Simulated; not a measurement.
The cadmium ion Cd36+, configuration [Ne] 3s2 (the NIST ground configuration). Calculated with a radial shooting solver on a logarithmic mesh with Libxc functionals: non-relativistic Kohn-Sham, PBE, spin-unpolarised, spherical densities, point nucleus; relativity is left out, which matters for an element this heavy.

Unscreened Slater integrals over Kohn-Sham orbitals (cm^-1).

integral     value
F0(3s,3s)   610040
F0(3s,2p)   798820
G1(3s,2p)    83701
F0(3s,2s)   778610
G0(3s,2s)    66126
F0(3s,1s)   909920
G0(3s,1s)    46710
F0(2p,2p)  1738000
F2(2p,2p)   831850
F0(2p,2s)  1572600
G1(2p,2s)   881490
F0(2p,1s)  2350900
G1(2p,1s)   444900
F0(2s,2s)  1469700
F0(2s,1s)  2056400
G0(2s,1s)   201150
F0(1s,1s)  6501200

The run behind this needed 0.06 s of wall time on one thread (processor not recorded).
